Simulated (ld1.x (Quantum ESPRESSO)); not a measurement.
Building the RRKJ potential for U (LDA (PZ), fully relativistic).

ld1.x (Quantum ESPRESSO) 7.5 was run on this input:

```
&input
   title='U', zed=92., rel=2, dft='PZ', iswitch=3,
   config='[Rn] 5f3 6d1 7s1.75 7p0.25', rel_dist='average',
   nld=7, rlderiv=3.00, eminld=-9.0, emaxld=5.0, deld=0.04
 /
 &inputp
   pseudotype=2, tm=.false., rho0=0.001, lloc=-1, rcloc=2.70,
   nlcc=.false.,
   file_pseudopw='U.UPF', file_wfcaegen='ae.wfc', file_wfcncgen='nc.wfc', file_beta='beta', file_chi='chi'
 /
4
6S  1  0   2.00   0.00  2.60  2.60  0.0
6P  2  1   6.00   0.00  2.75  2.75  0.0
5D  3  2  10.00   0.00  1.60  1.60  0.0
5F  4  3   3.00   0.00  1.85  1.85  0.0
 &test
   configts(1)='5d10 5f3 6s2 6p6 6d1 7s1.75 7p0.25'
 /
```

Command:

```bash
ld1.x < U.in > U.out
```

Resulting log (shortened: banner, matrices, multipoles, cross overlaps and the repeated all-electron block are left out):

```
[... start of the log left out ...]

      Wfc   5F  rcut= 1.828  Estimated cut-off energy=       88.70 Ry
      This function has    0 nodes for 0 < r <    1.828

       Warning: n=2, l=0 expected 1 nodes, found 2
       Setting wfc to zero for this iteration
       (This warning will only be printed once per wavefunction)

     ------------------- End of pseudopotential generation -------------------

 classical turning point too close to mesh           7           1           1
 classical turning point too close to mesh           7           1          -2
     Computing logarithmic derivative in   2.99511
     Message from routine compute phi:
     negative determinant

      ld=  -0.115786 f2ae -0.156593 faenor  0.477089

       Warning: n=3, l=2 expected 0 nodes, found 1
       Setting wfc to zero for this iteration
       (This warning will only be printed once per wavefunction)

       Warning: n=1, l=0 expected 0 nodes, found 2
       Setting wfc to zero for this iteration
       (This warning will only be printed once per wavefunction)

       Warning: n=2, l=1 expected 0 nodes, found 1
       Setting wfc to zero for this iteration
       (This warning will only be printed once per wavefunction)

 %%%%%%%%%%%%%%%%%%%%%%%%%%%%%%%%%%%%%%%%%%%%%%%%%%%%%%%%%%%%%%%%%%%%%%%%%%%%%%
     Error in routine run_pseudo (1):
     Errors in PS-KS equation
 %%%%%%%%%%%%%%%%%%%%%%%%%%%%%%%%%%%%%%%%%%%%%%%%%%%%%%%%%%%%%%%%%%%%%%%%%%%%%%

     stopping ...
```

The run stopped because the pseudo-atom solver did not find the valence states with the expected number of nodes, which is the usual sign of a ghost state.

The run took about 0.69 s on one core of a shared server CPU.
